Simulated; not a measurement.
Results of a calculation; reference values are marked as such.
The calcium ion Ca5+, configuration [He] 2s1 2p6 3s2 3p4 (not the ground configuration). Code: a radial shooting solver on a logarithmic mesh with Libxc functionals. Model: scalar-relativistic Kohn-Sham, LDA (Slater exchange, Perdew-Wang correlation), spin-polarised, spherical densities, finite nucleus; open shells are filled with parallel spins first; Fermi nuclear charge, rms radius 3.4776 fm.

Unscreened Slater integrals over Kohn-Sham orbitals (eV). They are taken over the spin-up orbitals.

integral    value
F0(3p,3p)  22.911
F2(3p,3p)  11.627
F0(3p,3s)  23.259
G1(3p,3s)  15.516
F0(3p,2p)  30.831
F2(3p,2p)  6.4920
G0(3p,2p)  2.6141
G2(3p,2p)  2.7314
F0(3p,2s)  30.224
G1(3p,2s)  2.0161
F0(3s,3s)  23.644
F0(3s,2p)  31.242
G1(3s,2p)  2.7464
F0(3s,2s)  30.786
G0(3s,2s)  2.1901
F0(2p,2p)  77.624
F2(2p,2p)  36.417
F0(2p,2s)  72.154
G1(2p,2s)  42.083
F0(2s,2s)  68.577

Derived for the open shells (J is the average intra-shell exchange parameter used in DFT+U). 3p: J = F2/5 = 2.325 eV; in LS coupling 1D lies 6 F2/25 = 2.791 eV above 3P.

Cost: the calculation behind this took 0.09 s of wall time on one thread (processor not recorded).
